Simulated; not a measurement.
`C[CH](C)[Mg][Cl]` and `CC(C)BCl` differ in one atom or group.

PBE0-D4/def2-TZVP geometries, multiplicity 1. Each molecule was computed in one conformer, which needn't be the lowest.

```csv
property,`C[CH](C)[Mg][Cl]`
HOMO energy (ωB97M-V/def2-TZVPP) / eV,-8.81
LUMO energy (PBE/def2-TZVPP) / eV,-1.79
LUMO energy (PBE0/def2-TZVPP) / eV,-1.10
HOMO–LUMO gap (ωB97M-V/def2-TZVPP) / eV,8.97
HOMO energy (B3LYP/def2-TZVPP) / eV,-6.47
size of the dipole moment (ωB97M-V/def2-TZVPP) / D,2.26
```

**Question.** What does the change do to each property? (An estimate is asked.)

**Answer.** Computed: 
```json
{"property": "HOMO energy (ωB97M-V/def2-TZVPP) / eV", "`CC(C)BCl`": "-10.45", "shift": "-1.64"}
{"property": "LUMO energy (PBE/def2-TZVPP) / eV", "`CC(C)BCl`": "-2.19", "shift": "-0.40"}
{"property": "LUMO energy (PBE0/def2-TZVPP) / eV", "`CC(C)BCl`": "-1.20", "shift": "-0.10"}
{"property": "HOMO–LUMO gap (ωB97M-V/def2-TZVPP) / eV", "`CC(C)BCl`": "11.23", "shift": "2.26"}
{"property": "HOMO energy (B3LYP/def2-TZVPP) / eV", "`CC(C)BCl`": "-7.97", "shift": "-1.50"}
{"property": "size of the dipole moment (ωB97M-V/def2-TZVPP) / D", "`CC(C)BCl`": "1.28", "shift": "-0.98"}
```

With PBE0 the HOMO falls by 1.54 eV and the LUMO falls by 0.10 eV, so the gap widens by about 1.44 eV. PBE moves the HOMO by -1.28 eV and ωB97M-V by -1.64 eV. The zero-point energy changes by 36.4 kJ/mol with +3 modes. Dipoles are sizes alone; their direction can turn.

B3LYP here is the variant with VWN-RPA as its local correlation; programs differ in this.

Positive LUMOs are unbound, so they and the gaps depend on the basis.

Wall-clock times of runs on species here (12 to 13 atoms): PBE0-D4/def2-TZVPP single point (2 runs), 2.7 to 3.2 s each; B97M-V/def2-TZVPP single point (2 runs), 8.5 to 11 s each; wB97M-V/def2-TZVPP single point (2 runs), 12 to 13 s each; PBE0-D4/def2-TZVP relaxation (2 runs), 20 to 49 s each; PBE0-D4/def2-TZVP vibrational analysis (2 runs), 3.1 to 3.2 min each. They ran on 4 threads of Arm Neoverse V1 or Arm Neoverse V2. The hosts were shared with other jobs. The program was a development build.
